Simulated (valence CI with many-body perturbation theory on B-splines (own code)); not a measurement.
# Fm94+: E2, M1, M2 decay

Level of theory: valence CI with perturbative core correlation (CI+MBPT): four valence electrons over a frozen Dirac-Fock core [He], radial functions for each j: 11 s, 11 p, 9 d, 7 f, 5 g, 2 h, 1 i, with the one-electron correlation potential Σ1, the two-electron term Σ2, the three-electron term Σ3, Breit, model QED; selected CI, second order for the rest (own B-spline code, finite nucleus).

The last digits are not significant, and no measured levels were compared; by estimate large intervals hold to a few tenths of a per cent, small ones and those within an open d or f shell to about a per cent. Among the levels kept, up to 320 cm⁻¹ of a level comes from second order outside the variational space, and about a tenth of that is noise between levels of different J, which matters for small intervals.

Lines 1 to 50 of 52 in falling wavelength, among levels below 30446 eV, chosen from the decays that carry over 1 % of a level's rate. Wavelengths and rates use the calculated energies. Electric multipoles are in the length gauge, E1 and E2 with the static RPA response of the core. Weak lines are less certain than strong ones. Lines between different terms over intervals too small for the method are left out, as are lines whose strength nearly cancels. The highest levels of a list are the least certain.

Levels are named by their leading jj configuration (3d3/2^4 stands for four electrons in 3d with j = 3/2), which in mixed levels can hold well under half, so a name can repeat and another be missing. Letters in brackets count levels of one name in rising energy.

```
λ vac (Å)                       Upper                   Lower  Type   A (s⁻¹)  Branch %
    2.050  (2s 2p1/2 2p3/2^2) J=2 [a]  (2s 2p1/2^2 2p3/2) J=2    M1  1.42e+12       1.8
    2.039      (2s^2 2p1/2 2p3/2) J=1      (2s^2 2p1/2^2) J=0    M1  1.24e+12     100.0
    2.035      (2s^2 2p1/2 2p3/2) J=2      (2s^2 2p1/2^2) J=0    E2  2.57e+10     100.0
    2.019      (2s^2 2p3/2 3p1/2) J=1  (2s^2 2p1/2 3p1/2) J=0    M1  6.38e+11       1.5
    2.016          (2s^2 2p3/2^2) J=2  (2s^2 2p1/2 2p3/2) J=2    M1  9.55e+11      23.6
    2.016          (2s^2 2p3/2^2) J=2  (2s^2 2p1/2 2p3/2) J=2    E2  4.71e+10       1.2
    2.011          (2s^2 2p3/2^2) J=2  (2s^2 2p1/2 2p3/2) J=1    M1  9.47e+11      23.4
    2.008      (2s^2 2p3/2 3p3/2) J=1  (2s^2 2p1/2 3p3/2) J=1    M1  8.06e+11       1.1
    2.008      (2s^2 2p3/2 3p3/2) J=3  (2s^2 2p1/2 3p3/2) J=2    M1  9.67e+11       1.3
    1.990      (2s^2 2p3/2 3p1/2) J=2  (2s^2 2p1/2 3p1/2) J=1    M1  9.65e+11       2.4
    1.984          (2s^2 2p3/2^2) J=0  (2s^2 2p1/2 2p3/2) J=2    E2  7.23e+10       1.7
    1.979      (2s^2 2p3/2 3p3/2) J=0  (2s^2 2p1/2 3p3/2) J=1    M1  9.88e+11       1.1
    1.979          (2s^2 2p3/2^2) J=0  (2s^2 2p1/2 2p3/2) J=1    M1  1.97e+12      46.7
    1.882      (2s 2p1/2^2 2p3/2) J=2      (2s^2 2p1/2^2) J=0    M2  5.57e+09       7.3
   0.7758      (2s 2p1/2^2 3p1/2) J=0  (2s 2p1/2^2 2p3/2) J=1    M1  1.50e+12       6.3
   0.7704      (2s^2 2p3/2 3p1/2) J=2      (2s^2 2p3/2^2) J=0    E2  3.26e+12       8.2
   0.7704      (2s^2 2p3/2 3p1/2) J=1      (2s^2 2p3/2^2) J=0    M1  4.96e+11       1.2
   0.7695      (2s^2 2p1/2 3p1/2) J=1  (2s^2 2p1/2 2p3/2) J=2    E2  8.39e+12      43.0
   0.7695      (2s^2 2p1/2 3p1/2) J=1  (2s^2 2p1/2 2p3/2) J=2    M1  1.27e+12       6.5
   0.7692      (2s 2p1/2^2 3p1/2) J=0  (2s 2p1/2^2 2p3/2) J=2    E2  1.68e+13      70.2
   0.7688      (2s^2 2p1/2 3p1/2) J=1  (2s^2 2p1/2 2p3/2) J=1    E2  8.40e+12      43.0
   0.7688      (2s^2 2p1/2 3p1/2) J=1  (2s^2 2p1/2 2p3/2) J=1    M1  2.56e+11       1.3
   0.7657      (2s^2 2p3/2 3p1/2) J=2      (2s^2 2p3/2^2) J=2    E2  1.18e+13      29.7
   0.7657      (2s^2 2p3/2 3p1/2) J=2      (2s^2 2p3/2^2) J=2    M1  7.62e+11       1.9
   0.7657      (2s^2 2p3/2 3p1/2) J=1      (2s^2 2p3/2^2) J=2    E2  8.45e+12      19.8
   0.7657      (2s^2 2p3/2 3p1/2) J=1      (2s^2 2p3/2^2) J=2    M1  1.26e+12       3.0
   0.7652      (2s^2 2p1/2 3p1/2) J=0  (2s^2 2p1/2 2p3/2) J=2    E2  1.68e+13      48.7
   0.7646      (2s^2 2p1/2 3p1/2) J=0  (2s^2 2p1/2 2p3/2) J=1    M1  1.48e+12       4.3
   0.6919      (2s^2 2p3/2 3p3/2) J=2      (2s^2 2p3/2^2) J=0    E2  3.72e+12       5.0
   0.6908      (2s^2 2p1/2 3p3/2) J=2  (2s^2 2p1/2 2p3/2) J=2    E2  6.46e+12      11.2
   0.6907      (2s^2 2p1/2 3p3/2) J=1  (2s^2 2p1/2 2p3/2) J=2    E2  4.63e+12       9.3
   0.6903      (2s^2 2p1/2 3p3/2) J=2  (2s^2 2p1/2 2p3/2) J=1    E2  2.79e+12       4.8
   0.6902      (2s^2 2p1/2 3p3/2) J=1  (2s^2 2p1/2 2p3/2) J=1    E2  4.66e+12       9.4
   0.6899      (2s^2 2p3/2 3p3/2) J=3      (2s^2 2p3/2^2) J=2    E2  7.41e+12      10.1
   0.6898      (2s^2 2p3/2 3p3/2) J=1      (2s^2 2p3/2^2) J=2    E2  7.41e+12      10.0
   0.6864      (2s^2 2p3/2 3p3/2) J=0      (2s^2 2p3/2^2) J=2    E2  1.88e+13      20.3
   0.5157      (2s^2 2p1/2 3p3/2) J=2      (2s^2 2p1/2^2) J=0    E2  9.50e+12      16.4
   0.5157      (2s^2 2p1/2 3p3/2) J=1      (2s^2 2p1/2^2) J=0    M1  1.09e+12       2.2
   0.5140      (2s^2 2p3/2 3p3/2) J=3  (2s^2 2p1/2 2p3/2) J=2    E2  4.92e+12       6.7
   0.5140      (2s^2 2p3/2 3p3/2) J=3  (2s^2 2p1/2 2p3/2) J=2    M1  8.40e+11       1.1
   0.5139      (2s^2 2p3/2 3p3/2) J=1  (2s^2 2p1/2 2p3/2) J=2    E2  1.06e+13      14.4
   0.5137      (2s^2 2p3/2 3p3/2) J=3  (2s^2 2p1/2 2p3/2) J=1    E2  7.42e+12      10.1
   0.5136      (2s^2 2p3/2 3p3/2) J=1  (2s^2 2p1/2 2p3/2) J=1    E2  1.25e+12       1.7
   0.5130      (2s^2 2p3/2 3p3/2) J=2  (2s^2 2p1/2 2p3/2) J=2    E2  8.00e+12      10.8
   0.5127      (2s^2 2p3/2 3p3/2) J=2  (2s^2 2p1/2 2p3/2) J=1    E2  3.68e+12       5.0
   0.5121      (2s^2 2p3/2 3p3/2) J=0  (2s^2 2p1/2 2p3/2) J=2    E2  1.21e+13      13.1
   0.5104      (2s^2 2p1/2 4p3/2) J=1  (2s^2 2p1/2 2p3/2) J=2    E2  1.90e+12       1.1
   0.5104      (2s^2 2p1/2 4p3/2) J=2  (2s^2 2p1/2 2p3/2) J=2    E2  3.16e+12       1.7
   0.5101      (2s^2 2p1/2 4p3/2) J=1  (2s^2 2p1/2 2p3/2) J=1    E2  1.94e+12       1.1
   0.5036      (2s 2p1/2^2 3d3/2) J=2      (2s^2 2p1/2^2) J=0    E2  6.31e+13       6.2
```

The calculation behind this took 3.1 min (wall time) on one thread of Arm Neoverse V1. The host was shared with other jobs, which can slow a run.
